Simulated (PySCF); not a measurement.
[PySCF 2.14: NMR shieldings at PBE0/pcSseg-1/GIAO; geometry from GFN2-xTB; no solvent; no relativistic terms; one conformer; fast rotation and ring inversion assumed for equivalent nuclei]

Referencing at the same level of theory: TMS for ¹H, ¹³C. Shifts are as computed. Against solution values, carbons near 30 ppm lie about +3 ppm off and those near 130 ppm about +5 ppm; carbons on Cl a further +6 ppm. Of 1211 compounds with measured shifts, 218 miss one by over three times the rms of a fit or turn the order of signals round; such compounds aren't used in these exercises. Carbons bonded to Cl come out too deshielded. OH and NH positions are gas-phase values without hydrogen bonding to other molecules.

Question: Order these molecules by the shift of their most deshielded carbon, lowest δ first.
A. COc1nc(C)ccp1
B. C[P@@H](=O)c1ccccn1
C. C#C[Si@]1(C)C[C@@H](N)C1
D. COc1pcncc1C

Answer: C (103.6 ppm, terminal alkyne carbon), B (164.5 ppm, substituted aromatic carbon next to a ring nitrogen), A (202.8 ppm, aromatic carbon bearing oxygen), D (209.4 ppm, aromatic carbon bearing oxygen).

Question: Order these molecules by the shift of their most shielded carbon-bound hydrogen, lowest δ first.
A. C[P@@H](=O)c1ccccn1
B. COc1nc(C)ccp1
C. COc1pcncc1C
D. Fc1ccc(Cl)c2ccccc12
E. C#C[Si@]1(C)C[C@@H](N)C1

Answer: E (0.45 ppm, hydrogen on a methyl carbon bonded to Si), A (1.67 ppm, hydrogen on a methyl carbon bonded to P), C (2.37 ppm, hydrogen on a methyl carbon on an aromatic ring), B (2.76 ppm, hydrogen on a methyl carbon on an aromatic ring), D (7.49 ppm, hydrogen on an aromatic CH).

Question: How many ¹³C and ¹H signals does each give (equivalence by symmetry and fast rotation, but not about amide C–N or C=N bonds)? `C#C[Si@]1(C)C[C@@H](N)C1`, `Fc1ccc(Cl)c2ccccc12`, `COc1pcncc1C`, `Fc1cccc2c1[C@@H]1C=C[C@H]2C1`, `C[P@@H](=O)c1ccccn1`, `COc1nc(C)ccp1`

Answer: C#C[Si@]1(C)C[C@@H](N)C1: 5 C, 6 H; Fc1ccc(Cl)c2ccccc12: 10 C, 6 H; COc1pcncc1C: 6 C, 4 H; Fc1cccc2c1[C@@H]1C=C[C@H]2C1: 11 C, 9 H; C[P@@H](=O)c1ccccn1: 6 C, 6 H; COc1nc(C)ccp1: 6 C, 4 H.

Time and hardware: 6 timed runs behind this (PBE0/pcSseg-1 NMR shielding; inputs of 17 to 21 atoms) took 26 s to 1.8 min of wall time each (median 56 s), on one thread of Arm Neoverse V1 or Intel Xeon at 2.5 GHz (where recorded). Some hosts were shared with other jobs.
